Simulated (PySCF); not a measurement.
C₄H₉NSi. Atoms are numbered in the order given.

```xyz
15

C     -0.9861     1.4387     2.0980
C     -0.7382     0.8836     1.0427
Si    -0.3710     0.0506    -0.5639
C     -1.6081    -1.3161    -0.9072
N      1.2085    -0.6493    -0.4501
C      2.4080     0.0484    -0.0259
H     -1.2060     1.9256     3.0305
H     -0.5093     1.1143    -1.6099
H     -1.5777    -2.0777    -0.1127
H     -1.3957    -1.8070    -1.8714
H     -2.6289    -0.9059    -0.9570
H      1.3878    -1.4755    -1.0126
H      2.9542     0.5487    -0.8508
H      2.1427     0.8245     0.7095
H      3.1140    -0.6371     0.4742
```
Charge 0, spin multiplicity 1.

The structure is a stationary point at B3LYP-D3(BJ)/def2-SVP. The structure was generated by enumeration; whether it is a known compound was not checked. The values are those of a single conformer.

Level of theory: PySCF with r2SCAN/def2-TZVP.

ESP charges are fitted to the potential on shells at 1.4 to 2.0 van der Waals radii. Atomic charges (e):

```json
[
 {"atom": "C1", "ESP fit": "-0.37", "Mulliken": "-0.21", "IAO": "-0.20", "meta-Löwdin": "-0.17"},
 {"atom": "C2", "ESP fit": "-0.13", "Mulliken": "-0.16", "IAO": "-0.35", "meta-Löwdin": "-0.31"},
 {"atom": "Si3", "ESP fit": "0.68", "Mulliken": "0.47", "IAO": "1.10", "meta-Löwdin": "0.91"},
 {"atom": "C4", "ESP fit": "-0.93", "Mulliken": "-0.47", "IAO": "-0.75", "meta-Löwdin": "-0.61"},
 {"atom": "N5", "ESP fit": "-0.55", "Mulliken": "-0.45", "IAO": "-0.69", "meta-Löwdin": "-0.59"},
 {"atom": "C6", "ESP fit": "-0.26", "Mulliken": "-0.21", "IAO": "-0.30", "meta-Löwdin": "-0.23"},
 {"atom": "H7", "ESP fit": "0.30", "Mulliken": "0.18", "IAO": "0.21", "meta-Löwdin": "0.18"},
 {"atom": "H8", "ESP fit": "-0.14", "Mulliken": "-0.07", "IAO": "-0.18", "meta-Löwdin": "-0.15"},
 {"atom": "H9", "ESP fit": "0.24", "Mulliken": "0.13", "IAO": "0.16", "meta-Löwdin": "0.13"},
 {"atom": "H10", "ESP fit": "0.23", "Mulliken": "0.12", "IAO": "0.16", "meta-Löwdin": "0.13"},
 {"atom": "H11", "ESP fit": "0.25", "Mulliken": "0.13", "IAO": "0.17", "meta-Löwdin": "0.14"},
 {"atom": "H12", "ESP fit": "0.33", "Mulliken": "0.21", "IAO": "0.26", "meta-Löwdin": "0.23"},
 {"atom": "H13", "ESP fit": "0.09", "Mulliken": "0.10", "IAO": "0.12", "meta-Löwdin": "0.10"},
 {"atom": "H14", "ESP fit": "0.13", "Mulliken": "0.12", "IAO": "0.15", "meta-Löwdin": "0.12"},
 {"atom": "H15", "ESP fit": "0.11", "Mulliken": "0.11", "IAO": "0.14", "meta-Löwdin": "0.11"}
]
```

Problem. Give the Mayer and Wiberg (Löwdin basis) orders of the bonds. (An estimate is asked for; the answer gives what the named calculation found.)

Solution. 
| bond | Mayer | Wiberg |
|---|---|---|
| C1–C2 | 2.76 | 3.01 |
| C2–Si3 | 0.96 | 1.10 |
| Si3–C4 | 0.99 | 1.19 |
| Si3–N5 | 1.18 | 1.39 |
| N5–C6 | 0.94 | 1.43 |
| C1–H7 | 0.95 | 0.92 |
| Si3–H8 | 0.93 | 0.87 |
| C4–H9 | 0.95 | 0.90 |
| C4–H10 | 0.95 | 0.90 |
| C4–H11 | 0.95 | 0.90 |
| N5–H12 | 0.92 | 0.89 |
| C6–H13 | 0.97 | 0.93 |
| C6–H14 | 0.97 | 0.91 |
| C6–H15 | 0.97 | 0.93 |
